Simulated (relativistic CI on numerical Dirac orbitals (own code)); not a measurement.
**Electric-dipole lines of Cm²⁶⁺**

Calculated at this level of theory: Dirac-Coulomb-Breit CI, KLI orbitals optimised for each configuration, QED by a radiative potential, unscaled Slater integrals (own radial code, finite nucleus).

CI space (outside the closed core [Kr] 4d10 4f14): 5s2 5p6 5d2, 5s2 5p6 5d 5f, 5s2 5p5 5d3, 5s2 5p6 5d 6s, 5s2 5p6 5d 5g, 5s 5p6 5d3, 5s2 5p5 5d2 5f, 5s2 5p6 5d 6p, 5s2 5p6 5f 6s, 5s2 5p5 5d2 5g, 5s 5p6 5d2 5f, 5s2 5p6 5f2, 5s2 5p5 5f3, 5s2 5p6 6s2, 5s2 5p5 5f 6s2. Double excitations out of closed p, d and f shells are left out; levels of such configurations are missing from the list, as are those of other unlisted configurations, and high levels can miss mixing partners. These lack a partner that the ground configuration has and come out too high: 5s2 5p5 5d2 5g, 5s 5p6 5d2 5f.

```
λ vac (nm)                   Lower                      Upper   A (s⁻¹)  E lower (eV)  E upper (eV)
    5.6417    5s2 5p6 5d2 3F_2 [1]    5s2 5p5 5d3 3D°_1 [116]  3.01e+12         0.000       219.765
    5.6626    5s2 5p6 5d2 3F_3 [3]    5s2 5p5 5d3 1G°_4 [130]  8.63e+11        13.819       232.771
    5.7081    5s2 5p6 5d2 3P_2 [4]    5s2 5p5 5d3 3D°_3 [132]  9.31e+11        16.309       233.515
    5.7151    5s2 5p6 5d2 3P_2 [4]    5s2 5p5 5d3 3S°_1 [131]  2.86e+12        16.309       233.251
    5.7281    5s2 5p6 5d2 3P_1 [5]    5s2 5p5 5d3 3D°_2 [133]  2.14e+12        17.143       233.591
    5.7312    5s2 5p6 5d2 1G_4 [6]    5s2 5p5 5d3 3D°_3 [132]  1.07e+12        17.184       233.515
    5.7510    5s2 5p6 5d2 1G_4 [6]    5s2 5p5 5d3 1G°_4 [130]  3.13e+12        17.184       232.771
    5.7751    5s2 5p6 5d2 3F_3 [3]    5s2 5p5 5d3 3D°_2 [121]  1.23e+12        13.819       228.506
    5.7779    5s2 5p6 5d2 1G_4 [6]    5s2 5p5 5d3 3G°_3 [128]  8.59e+11        17.184       231.769
    5.7861    5s2 5p6 5d2 3P_0 [2]    5s2 5p5 5d3 3D°_1 [116]  1.44e+12         5.484       219.765
    5.7953    5s2 5p6 5d2 3P_2 [8]    5s2 5p5 5d3 3D°_3 [146]  2.14e+12        31.569       245.508
    5.7970    5s2 5p6 5d2 3F_4 [7]    5s2 5p5 5d3 3F°_4 [142]  1.53e+12        29.725       243.599
    5.8004    5s2 5p6 5d2 1S_0 [9]    5s2 5p5 5d3 3D°_1 [151]  2.42e+12        38.101       251.852
    5.8097    5s2 5p6 5d2 3F_4 [7]    5s2 5p5 5d3 3D°_3 [141]  2.03e+12        29.725       243.134
    5.8152    5s2 5p6 5d2 3P_2 [8]    5s2 5p5 5d3 3P°_2 [144]  2.26e+12        31.569       244.776
    5.8154    5s2 5p6 5d2 3F_4 [7]    5s2 5p5 5d3 3G°_5 [140]  2.60e+12        29.725       242.924
    5.8227    5s2 5p6 5d2 3F_3 [3]    5s2 5p5 5d3 3D°_2 [118]  1.14e+12        13.819       226.752
    5.8418    5s2 5p6 5d2 3P_2 [8]    5s2 5p5 5d3 1P°_1 [143]  2.76e+12        31.569       243.805
    5.8541    5s2 5p6 5d2 3F_4 [7]    5s2 5p5 5d3 3F°_4 [139]  1.41e+12        29.725       241.515
    5.9493    5s2 5p6 5d2 3F_2 [1]    5s2 5p5 5d3 3F°_2 [108]  2.85e+12         0.000       208.403
    6.0866    5s2 5p6 5d2 3F_3 [3]    5s2 5p5 5d3 3G°_4 [113]  9.25e+11        13.819       217.519
    6.1405    5s2 5p6 5d2 3F_3 [3]    5s2 5p5 5d3 5G°_3 [109]  7.28e+11        13.819       215.732
    6.1583    5s2 5p6 5d2 1G_4 [6]    5s2 5p5 5d3 1H°_5 [114]  1.18e+12        17.184       218.512
    7.1826    5s2 5p6 5d2 3F_2 [1]   5s2 5p6 5d 5f 3G°_3 [88]  2.83e+12         0.000       172.617
    7.3095    5s2 5p6 5d2 1G_4 [6]  5s2 5p6 5d 5f 1H°_5 [104]  7.47e+11        17.184       186.804
    7.3780    5s2 5p6 5d2 3F_3 [3]   5s2 5p6 5d 5f 3G°_4 [96]  1.08e+12        13.819       181.865
    7.3875    5s2 5p6 5d2 3F_3 [3]   5s2 5p6 5d 5f 3D°_3 [95]  6.95e+11        13.819       181.649
    7.3995    5s2 5p6 5d2 3P_0 [2]   5s2 5p6 5d 5f 1P°_1 [90]  1.01e+12         5.484       173.042
    7.4338    5s2 5p6 5d2 3F_3 [3]   5s2 5p6 5d 5f 3F°_4 [93]  4.56e+11        13.819       180.605
    7.4988    5s2 5p6 5d2 3P_2 [4]   5s2 5p6 5d 5f 3D°_3 [95]  9.88e+11        16.309       181.649
    7.5043    5s2 5p6 5d2 3P_2 [4]   5s2 5p6 5d 5f 1D°_2 [94]  8.73e+11        16.309       181.527
    7.5082    5s2 5p6 5d2 1G_4 [6]   5s2 5p6 5d 5f 3G°_5 [97]  1.21e+12        17.184       182.315
    7.5288    5s2 5p6 5d2 1G_4 [6]   5s2 5p6 5d 5f 3G°_4 [96]  4.30e+11        17.184       181.865
    7.5356  5s2 5p5 5d3 5D°_1 [11]  5s2 5p5 5d2 5f 3F_2 [200]  9.61e+11       113.567       278.099
    7.6710    5s2 5p6 5d2 3F_2 [1]   5s2 5p6 5d 5f 3F°_2 [74]  5.19e+11         0.000       161.628
    7.8931    5s2 5p6 5d2 3F_4 [7]  5s2 5p6 5d 5f 1H°_5 [104]  7.90e+11        29.725       186.804
    8.0621    5s2 5p6 5d2 3P_2 [8]  5s2 5p6 5d 5f 1F°_3 [102]  1.13e+12        31.569       185.355
    8.1005    5s2 5p6 5d2 3F_3 [3]   5s2 5p6 5d 5f 3F°_3 [81]  5.21e+11        13.819       166.876
    8.1104    5s2 5p6 5d2 3P_2 [8]  5s2 5p6 5d 5f 3P°_2 [100]  8.40e+11        31.569       184.440
    8.1253    5s2 5p6 5d2 3F_4 [7]   5s2 5p6 5d 5f 3G°_5 [97]  3.97e+11        29.725       182.315
    8.2174    5s2 5p6 5d2 3F_4 [7]   5s2 5p6 5d 5f 3F°_4 [93]  8.47e+11        29.725       180.605
    8.2412    5s2 5p6 5d2 3F_3 [3]   5s2 5p6 5d 5f 1G°_4 [79]  3.06e+11        13.819       164.264
    8.4297    5s2 5p6 5d2 1G_4 [6]   5s2 5p6 5d 5f 1G°_4 [79]  4.45e+11        17.184       164.264
    8.4453    5s2 5p6 5d2 3F_4 [7]     5s2 5p5 5d3 3D°_3 [91]  8.64e+11        29.725       176.533
    8.5115    5s2 5p6 5d2 1G_4 [6]     5s2 5p5 5d3 1F°_3 [77]  5.32e+11        17.184       162.850
```

Terms are leading LS components. Brackets give the number of a level in order of energy, since labels repeat. The list gives strong lines, with weight on those to low levels, without lines whose two gauges differ by over a factor of 2.5, among the lowest 200 of 1637 levels, so that lines to higher ones, which can be the strongest, are missing. Levels whose partners in the same complex of configurations lie outside the list can be far off, and so can their lines. Rates are taken at the computed energies, electric ones in the length gauge.

At this charge energies of transitions that change n are usually good to better than 1 %, and those within a shell (Δn = 0) to a few per cent. Terms inside the open d or f shell come out 10 to 20 % too wide with unscaled integrals.

LS names give the leading component of a level, which can be under half, so a name can repeat, a term be missing and a line seem to break the LS rules.

Timing: the run behind this took 1.9 s (wall time) on one thread of Arm Neoverse V1. The host was shared with other jobs.
